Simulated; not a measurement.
Saddle point of CH$_{8}$ClNSi, singlet (SiNH₄Cl ([NH2][SiH2][Cl]) + CH₄ → CH₅ClSi ([CH3][SiH2][Cl]) + NH₃; bonds formed: Si1–C7, N2–H6; bonds broken: Si1–N2, H6–C7), PBE0-D4/def2-TZVP structure:

Si1  (0.443, -0.463, -0.822)
N2  (1.165, 0.770, 0.371)
H3  (1.644, -0.554, -1.723)
H4  (0.383, -1.858, -0.318)
Cl5  (-0.816, 0.328, -2.277)
H6  (0.052, 0.512, 0.775)
C7  (-1.263, -0.174, 0.666)
H8  (2.005, 0.498, 0.871)
H9  (1.281, 1.700, -0.015)
H10  (-1.853, 0.744, 0.770)
H11  (-1.176, -0.656, 1.650)
H12  (-1.864, -0.847, 0.053)
(Å)

Energies are electronic, without zero-point energy. Barriers and step energies count from the start structure reached by relaxing down the imaginary mode; all methods use the PBE0-D4 structures, on which another method's saddle can fall below an end. Basis: def2-TZVPP, with def2-QZVPP for the basis limit; cores frozen in the correlated methods. B3LYP uses VWN-RPA correlation. Extrapolation: Hartree–Fock as exp(−7.88 √X), correlation as X^−2.97.

```csv
method,barrier (eV),step energy (eV)
SPW92,2.190,0.390
PBE-D4,2.568,0.459
BLYP-D4,2.857,0.548
r2SCAN-D4,?,0.526
B97M-V,2.937,0.533
PBE0-D4,2.746,0.478
B3LYP-D4,2.985,0.562
r2SCAN0-D4,2.867,0.526
BHLYP-D4,3.214,0.588
CAM-B3LYP-D4,3.045,0.580
wB97X-V,2.980,0.523
wB97M-V,2.913,0.496
B2PLYP,?,0.579
PBE-QIDH,?,0.507
RPA on PBE,2.994,0.529
HF,3.855,0.713
MP2,2.923,0.539
CCSD,3.132,0.549
CCSD(T),2.997,0.527
```

Problem. Fill in the withheld barriers. (Judge from chemistry; the value comes from the calculation.)

Solution. The calculation gives: B2PLYP 3.054; PBE-QIDH 2.893; r2SCAN-D4 2.757 eV. Each is the energy of the saddle less that of the start structure, by the same method.

For comparison, the barrier by CCSD(T) at an estimated basis limit (MP2 extrapolated from triple and quadruple zeta, plus CCSD(T) − MP2 in triple zeta) is 2.990 eV.

T1 diagnostic: at most 0.010.

Labels in which every atom is bracketed show which atoms are joined, not bond orders.

For scale, one of the runs: CCSD(T)/def2-TZVPP, 258 basis functions, launched by `dft run in.yaml --threads 4 --pin off --events-out ev --progress --plain --max-ram 9574MiB`. Time: 120 s of wall clock on 4 CPU threads of an Arm Neoverse V2; the host was shared. Peak host memory: 5.7 GiB.
